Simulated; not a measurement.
Calculated with an electronic-structure code (gas phase, PBE0-D4/def2-TZVP geometries, no zero-point term in ΔE). CCSD(T)/CBS adds triple-zeta CCSD(T) − MP2 to the extrapolated MP2 energy (def2 sets, frozen cores). This one scheme is used for every species. Functionals use def2-TZVPP. Scalar relativity is left out up to krypton. One conformer a species, not always the lowest.

Consider the hydrogenolysis of the Si–Zn bond: `OB[SiH2][ZnH]` + H₂ → `OB[SiH3]` + `[ZnH2]`.

```tsv
level	ΔE (kJ/mol)
PBE-D4	25.6
BLYP-D4	16.9
PBE	22.2
r2SCANh	16.7
HF/def2-SVP	-12.3
SCS-MP2/def2-TZVPP	4.7
SCS-MP2/def2-QZVPP	8.0
MP2/CBS(def2)	19.4
```

What does CCSD(T)/CBS give? (Best estimate.)

The program gave: +15.5 kJ/mol. The listed levels differ from it by 10.1, 1.4, 6.7, 1.2, -27.8, -10.8, -7.5, 3.9 kJ/mol.

Largest T1 diagnostic among the species: 0.016.

In def2-TZVPP, CCSD(T) changes the Hartree–Fock value by +25.7 kJ/mol (the triples alone add +5.2 kJ/mol) and MP2 by +29.6 kJ/mol. From PBE to PBE0 (25 % exact exchange), in def2-TZVPP and without D4, ΔE moves by −5.6 kJ/mol.

CCSD(T)/CBS has its own doubt, a few kJ/mol, so smaller differences from it don't rank the levels.

Wall times of runs on species here (2 to 9 atoms): CCSD(T)/def2-QZVPP single point, 0.15 s on 2 threads; PBE0-D4/def2-TZVP vibrational analysis (4 runs), 0.15 s to 1.8 min each on 2 to 4 threads. The processor was Arm Neoverse V1 (where recorded). Some hosts were shared, so the times are rough. The program was a development build.
